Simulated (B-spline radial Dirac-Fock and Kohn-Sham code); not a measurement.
Binding energies of Am³¹⁺

System: the Am³¹⁺ ion, [Kr] 4d10 4f14 5s2 5p2; nuclear rms radius 5.9048 fm (A = 243).

Input file task.json (cfg lists n, l and occupation; rrms is the nuclear radius in fm):

```json
{"items": [{
  "Z": 95,
  "q": 31,
  "cfg": [[1, 0, 2], [2, 0, 2], [2, 1, 6], [3, 0, 2], [3, 1, 6], [3, 2, 10], [4, 0, 2], [4, 1, 6], [4, 2, 10], [4, 3, 14], [5, 0, 2], [5, 1, 2]],
  "A": 243,
  "rrms": 5.9048,
  "do": ["binding"]
}]}
```

Command: `python xray_run.py task.json out`

Model: Dirac-Fock (average of configuration) total-energy differences with a finite nucleus, the Breit interaction including its frequency dependence, and self-energy and vacuum-polarisation corrections. Program: a B-spline atomic structure program. No correlation. Energies are counted from the vacuum level.

All terms are in eV, carry their sign (relaxation lowers the binding energy) and add up to the binding energy; ⟨r⟩ is the mean radius of the orbital in the initial state.

| subshell | −ε (Koopmans) | relaxation | Gaunt | retardation | self-energy | vacuum polarisation | binding energy | ⟨r⟩ (bohr) |
| --- | --- | --- | --- | --- | --- | --- | --- | --- |
| K | 126837.0 | -90.87 | -594.57 | 57.61 | -389.41 | 101.90 | 125921.7 | 0.013 |
| L1 | 24917.4 | -48.50 | -73.86 | 5.84 | -65.14 | 16.51 | 24752.2 | 0.054 |
| L2 | 24063.4 | -54.42 | -123.95 | 11.51 | -6.77 | 2.18 | 23892.0 | 0.043 |
| L3 | 19561.3 | -47.87 | -77.35 | 18.73 | -6.06 | -0.48 | 19448.3 | 0.054 |
| M1 | 7102.9 | -22.19 | -15.31 | 1.28 | -15.36 | 3.90 | 7055.2 | 0.140 |
| M2 | 6714.5 | -23.79 | -25.34 | 1.96 | -2.01 | 0.57 | 6665.9 | 0.131 |
| M3 | 5655.1 | -20.38 | -15.46 | 3.93 | -1.65 | -0.15 | 5621.4 | 0.150 |
| M4 | 5050.1 | -23.90 | -11.66 | 1.21 | 0.93 | -0.17 | 5016.5 | 0.129 |
| M5 | 4840.3 | -22.79 | -8.37 | 1.32 | 0.40 | -0.16 | 4810.7 | 0.135 |
| N1 | 2520.7 | -5.46 | -4.06 | 0.38 | -4.20 | 1.07 | 2508.4 | 0.302 |
| N2 | 2341.4 | -5.71 | -6.55 | 0.53 | -0.48 | 0.15 | 2329.4 | 0.300 |
| N3 | 2052.5 | -4.34 | -3.80 | 1.05 | -0.40 | -0.05 | 2045.0 | 0.334 |
| N4 | 1769.0 | -4.72 | -2.45 | 0.26 | 0.27 | -0.05 | 1762.4 | 0.328 |
| N5 | 1715.5 | -4.32 | -1.64 | 0.29 | 0.14 | -0.05 | 1709.9 | 0.338 |
| N6 | 1345.0 | -5.18 | -0.55 | 0.00 | 0.25 | -0.04 | 1339.5 | 0.320 |
| N7 | 1330.6 | -4.95 | -0.17 | 0.01 | 0.20 | -0.04 | 1325.6 | 0.325 |
| O1 | 1158.4 | -0.59 | -1.33 | 0.13 | -1.31 | 0.34 | 1155.7 | 0.584 |
| O2,3 | 1026.4 | -0.46 | -1.49 | 0.29 | -0.13 | 0.00 | 1024.7 | 0.647 |

For the deepest level, K (1s), the Breit terms make up -0.426 % of the binding energy, QED -0.228 % and orbital relaxation -0.072 %.

Going to the tabulated ground configuration of the next ion removes an electron from O2,3 (5p), computed at 1024.7 eV. NIST lists 1090 ± 50 eV as the ionisation energy of this species (theoretical), +65.35 eV from the computed value. Where a p, d or f shell is open in either ion the computed value averages over both j values and all terms, while the table refers to the lowest levels; that difference holds spin-orbit splitting (largest in heavy or highly charged ions), term energies where several electrons share open shells, and correlation, and it can reach 10 % or more.
